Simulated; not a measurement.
Reactions of `F[SiH2]C[SiH](F)F`.

Isolated molecules relaxed with PBE0-D4/def2-TZVP; ΔE leaves out vibrations. CBS: MP2 limit from def2 TZ/QZ plus the TZ coupled-cluster correction, frozen cores. This one scheme is used for every species. DFT in def2-TZVPP. def2 core potentials past Kr. For Ge, Sn outer-core shells are correlated without core-valence functions, which leaves a few kJ/mol of doubt a bond. Scalar relativity is left out up to krypton. Each species was taken in one conformer, which may not be the lowest. Close contacts that the SMILES don't draw, and that count in the energies: H···Si 1.63 Å in `F[SiH2]C1[SiH2][SiH2]1`.

| reaction | CCSD(T)/CBS(def2) (eV) |
| --- | --- |
| `F[SiH2]C[SiH](F)F` + `B[SiH2]B[SiH2]C` → `B[SiH2]B[SiH](F)F` + `C[SiH2]C[SiH2]F` | ? |
| `F[SiH2]C[SiH](F)F` + `C=CC[SiH3]` → `F[SiH](F)C[SiH3]` + `C=CC[SiH2]F` | 0.00 |
| `F[SiH2]C[SiH](F)F` + `[GeH3][CH]1[SiH2][SiH2]1` → `F[SiH2]C1[SiH2][SiH2]1` + `F[SiH](F)[CH2][GeH3]` | 0.34 |
| `F[SiH2]C[SiH](F)F` + H₂ → `F[SiH](F)C[SiH3]` + H–F | ? |
| `F[SiH2]C[SiH](F)F` + `[AlH2][SH]` → `F[SiH2][S][AlH2]` + `C[SiH](F)F` | -0.65 |
| `F[SiH2]C[SiH](F)F` + `BNC=C` → `BN[SiH2]F` + `C=CC[SiH](F)F` | -0.51 |
| `F[SiH2]C[SiH](F)F` + `[F][SnH3]` → `F[SiH2][CH2][SnH2][F]` + `F[SiH2]F` | 0.11 |

Fill in the missing values. (Estimate.)

The calculation gave: `F[SiH2]C[SiH](F)F` + `B[SiH2]B[SiH2]C` → `B[SiH2]B[SiH](F)F` + `C[SiH2]C[SiH2]F`: +0.20 eV; `F[SiH2]C[SiH](F)F` + H₂ → `F[SiH](F)C[SiH3]` + H–F: +1.20 eV.

Largest T1 diagnostic: 0.015, for `B[SiH2]B[SiH2]C`.

Wall-clock times of runs on species here (2 to 15 atoms): PBE0-D4/def2-TZVPP single point (21 runs), 0.05 to 6.5 s each on 2 to 4 threads; PBE0-D4/def2-TZVP vibrational analysis (16 runs), 0.15 s to 5.9 min each on 2 to 4 threads, plus one NVIDIA H100 GPU for one of the runs. They ran on various AMD EPYC, Arm Neoverse and Intel Xeon processors (where recorded). Some hosts and some GPUs were shared, so the times are rough. The program was a development build.
